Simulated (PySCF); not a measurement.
# ORD: `C#C[Si@H](P)[C@H](C)OC`, C$_{5}$H$_{11}$OPSi

Molfile (atoms numbered from 1):
```
C5H11OPSi
     RDKit          3D

 19 18  0  0  0  0  0  0  0  0999 V2000
    3.2397    1.3769   -1.6068 C   0  0  0  0  0  0  0  0  0  0  0  0
    2.5065    0.8125   -0.8385 C   0  0  0  0  0  0  0  0  0  0  0  0
    1.3870   -0.1126    0.3140 Si  0  0  2  0  0  4  0  0  0  0  0  0
    1.1120   -2.2427   -0.2910 P   0  0  0  0  0  0  0  0  0  0  0  0
   -0.4409    0.4420    0.0496 C   0  0  2  0  0  0  0  0  0  0  0  0
   -0.9832    1.3488    1.1469 C   0  0  0  0  0  0  0  0  0  0  0  0
   -1.1103   -0.8146   -0.0074 O   0  0  0  0  0  0  0  0  0  0  0  0
   -2.3837   -0.8050   -0.5931 C   0  0  0  0  0  0  0  0  0  0  0  0
    3.8796    1.8787   -2.2750 H   0  0  0  0  0  0  0  0  0  0  0  0
    1.8446    0.2152    1.6766 H   0  0  0  0  0  0  0  0  0  0  0  0
    0.5922   -2.6479    0.9253 H   0  0  0  0  0  0  0  0  0  0  0  0
    2.3931   -2.6641    0.0541 H   0  0  0  0  0  0  0  0  0  0  0  0
   -0.5548    0.9513   -0.9193 H   0  0  0  0  0  0  0  0  0  0  0  0
   -0.9357    0.8419    2.1083 H   0  0  0  0  0  0  0  0  0  0  0  0
   -2.0171    1.6351    0.9577 H   0  0  0  0  0  0  0  0  0  0  0  0
   -0.3816    2.2528    1.1968 H   0  0  0  0  0  0  0  0  0  0  0  0
   -3.1093   -0.2654    0.0258 H   0  0  0  0  0  0  0  0  0  0  0  0
   -2.3555   -0.3481   -1.5899 H   0  0  0  0  0  0  0  0  0  0  0  0
   -2.6924   -1.8455   -0.6824 H   0  0  0  0  0  0  0  0  0  0  0  0
  1  2  3  0
  2  3  1  0
  3  4  1  0
  3  5  1  0
  5  6  1  0
  5  7  1  0
  7  8  1  0
  1  9  1  0
  3 10  1  1
  4 11  1  0
  4 12  1  0
  5 13  1  6
  6 14  1  0
  6 15  1  0
  6 16  1  0
  8 17  1  0
  8 18  1  0
  8 19  1  0
M  END
```

Computed with PySCF, TDDFT B3LYP/def2-SVPD circular dichroism and optical rotation, one conformer, gas phase. Geometry: GFN2-xTB.

The molecule is flexible and this is one conformer; a measurement averages over conformers.

Stereocentres: Si3 S, C5 R.

**Question.** What is the specific rotation at 633, 589.3, 546, 436, 405, 365, 355 nm?

**Answer.** [α] in deg dm⁻¹ (g/mL)⁻¹:
| λ (nm) | origin-invariant length gauge | modified velocity gauge | length gauge (centre of mass) | isotropic polarisability (au) |
| --- | --- | --- | --- | --- |
| 633 | -27.4 | -17.0 | -28.3 | 123.2 |
| 589.3 | -34.0 | -21.7 | -35.2 | 123.9 |
| 546 | -43.4 | -28.6 | -44.8 | 124.7 |
| 436 | -96.0 | -70.2 | -99.0 | 128.0 |
| 405 | -128.7 | -97.2 | -132.7 | 129.6 |
| 365 | -201.9 | -159.4 | -208.0 | 132.5 |
| 355 | -229.7 | -183.4 | -236.6 | 133.4 |

**Question.** And for the mirror image at 589.3 nm?

**Answer.** +34.0 deg dm⁻¹ (g/mL)⁻¹ (origin-invariant length gauge): the same size and the opposite sign.

**Question.** What is the molar rotation [Φ] = [α]·M/100 of the geometry above at 589.3 nm?

**Answer.** With M = 146.20 g/mol, -49.8 deg cm² dmol⁻¹ (origin-invariant length gauge).

The first excitation lies at 5.52 eV (225 nm) with R = -0.4 × 10⁻⁴⁰ esu² cm² (velocity form).

The PySCF run behind this (19 atoms in its input) needed 2.1 min of wall time on one thread of Arm Neoverse V1, with a peak memory of 1.1 GiB. The host was shared with other jobs, which can slow a run.
